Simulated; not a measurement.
Series: Si29H36 with surface Si-H replaced by Si-Cl. Isolated molecules, 0 K electronic values unless said otherwise. Each species was relaxed from one start; no search for lower structures was made at this level.

The LUMO from two functionals at the same geometries (PBE-D3(BJ)/def2-SVP), both: PBE-D3(BJ)/def2-SVP and PBE0-D3(BJ)/def2-SVP.

```
species                                                                                   PBE-D3(BJ)/def2-SVP (eV)  PBE0-D3(BJ)/def2-SVP (eV)
----------------------------------------------------------------------------------------  ------------------------  -------------------------
0 of 12 monohydride sites (Si29H36 nanodot)                                                                  -2.43                      -1.82
1 of 12 monohydride sites (Si29H35(Cl)1 nanodot, groups spread as far apart as possible)                     -2.54                      -1.93
2 of 12 monohydride sites (Si29H34(Cl)2 nanodot, groups spread as far apart as possible)                     -2.65                      -2.04
4 of 12 monohydride sites (Si29H32(Cl)4 nanodot, groups spread as far apart as possible)                     -2.73                      -2.15
6 of 12 monohydride sites (Si29H30(Cl)6 nanodot, groups spread as far apart as possible)                     -2.98                      -2.39
9 of 12 monohydride sites (Si29H27(Cl)9 nanodot, groups spread as far apart as possible)                     -3.27                      -2.71
```

Over these rows, drawn at random from the members with no instability flagged (it was tested for open shells, ions and some series alone), PBE minus PBE0-D3(BJ): mean -0.59 eV, from -0.61 eV to -0.56 eV.
